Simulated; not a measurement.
The numbers below are computed, except where a source is named.
Problem. Coulomb parameter of the 6d shell of the hassium ion Hs2+ in the model configuration [Rn] 5f14 6d4 7s1 7p1, as a second difference U = [E(n + 0.5) + E(n - 0.5) - 2 E(n)] / (0.5)^2 with all orbitals relaxed. "Bare": the charge of the atom changes with n. "Screened": the 7p shell takes up the change at fixed total charge, which measures U(6d,6d) + U(7p,7p) - 2 U(6d,7p). Level of theory: scalar-relativistic Kohn-Sham, PBE, spin-unpolarised, spherical densities, finite nucleus; Fermi nuclear charge, rms radius 5.97 fm (estimated from 0.836 A^(1/3) + 0.57 fm) (a radial shooting solver on a logarithmic mesh with Libxc functionals). Estimate both.

Solution. U(bare) = 10.656 eV, U(screened by 7p) = 1.543 eV, against the Slater integral F0(6d,6d) = 13.385 eV with frozen orbitals.

Time and hardware: 5 timed runs behind this took 0.18 to 0.19 s of wall time each (median 0.18 s), on one thread (processor not recorded).
